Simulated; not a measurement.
Task: Method: non-relativistic Kohn-Sham, LB94 model potential, spin-unpolarised, spherical densities, point nucleus; computed with a radial shooting solver on a logarithmic mesh with Libxc functionals. Response by self-consistent Sternheimer equations with the Hartree and adiabatic LDA kernel. For heavy and open-shell atoms this level of theory can miss by tens of per cent. Estimate the static dipole polarisabilities of Li ([He] 2s1) and Sb ([Kr] 4d10 5s2 5p3) and the C6 coefficients of the three pairs.

Result: alpha = 130.5 and 43.01 bohr^3; C6 = 954.0 (Li-Li), 514.9 (Li-Sb), 457.1 (Sb-Sb) hartree bohr^6.

Time and hardware: of two timed runs behind this, the shorter needed 0.44 s of wall time and the longer 1.4 s, on one thread (processor not recorded).
